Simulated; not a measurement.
All-electron atom: the berkelium ion Bk16+ in [Hg] 6p1 (not the ground configuration).

All-electron calculation, scalar-relativistic Kohn-Sham, SCAN, spin-polarised, spherical densities, finite nucleus; open shells are filled with parallel spins first (spin-orbit coupling, left out, can overturn this in heavy ions); meta-GGA in the generalised Kohn-Sham scheme; Fermi nuclear charge, rms radius 5.82 fm (estimated from 0.836 A^(1/3) + 0.57 fm). Program: a radial shooting solver on a logarithmic mesh with Libxc functionals.

Energy parts (hartree):
| part | energy |
|---|---|
| total | -31979.4658 |
| kinetic | 38479.7953 |
| electron-nucleus | -80786.9782 |
| Hartree | 10836.3487 |
| exchange-correlation | -508.6316 |

Orbitals (lengths in bohr, moments of r in powers of bohr):
| orbital | occ. | eigenvalue (hartree) | <1/r> |
|---|---|---|---|
| 1s up | 1 | -4869.891 | 135.3 |
| 1s down | 1 | -4869.888 | 135.3 |
| 2s up | 1 | -940.5081 | 31.96 |
| 2s down | 1 | -940.5057 | 31.96 |
| 2p up | 3 | -768.3304 | 25.86 |
| 2p down | 3 | -768.3269 | 25.86 |
| 3s up | 1 | -250.9437 | 11.72 |
| 3s down | 1 | -250.9407 | 11.72 |
| 3p up | 3 | -203.5675 | 10.03 |
| 3p down | 3 | -203.5642 | 10.03 |
| 3d up | 5 | -165.5974 | 9.233 |
| 3d down | 5 | -165.5939 | 9.233 |
| 4s up | 1 | -74.80240 | 5.134 |
| 4s down | 1 | -74.79877 | 5.133 |
| 4p up | 3 | -59.28347 | 4.461 |
| 4p down | 3 | -59.28048 | 4.461 |
| 4d up | 5 | -44.74977 | 4.028 |
| 4d down | 5 | -44.74539 | 4.028 |
| 4f up | 7 | -29.85901 | 3.691 |
| 4f down | 7 | -29.85320 | 3.691 |
| 5s up | 1 | -25.67854 | 2.380 |
| 5s down | 1 | -25.68072 | 2.377 |
| 5p up | 3 | -20.63358 | 2.066 |
| 5p down | 3 | -20.64118 | 2.064 |
| 5d up | 5 | -15.50395 | 1.788 |
| 5d down | 5 | -15.49989 | 1.790 |
| 6s up | 1 | -11.64261 | 1.210 |
| 6s down | 1 | -11.56848 | 1.219 |
| 6p up | 1 | -9.87565 | 1.066 |

The highest occupied level is 6p up at -268.73 eV. The electron density at the nucleus is 1.054e+07 e/bohr^3 (large components only).

Empty levels of this run are not shown, since the potential may be unsettled where no density lies.

The calculation behind this needed 0.27 s of wall time on one thread of Arm Neoverse V2. The host was shared with other jobs.
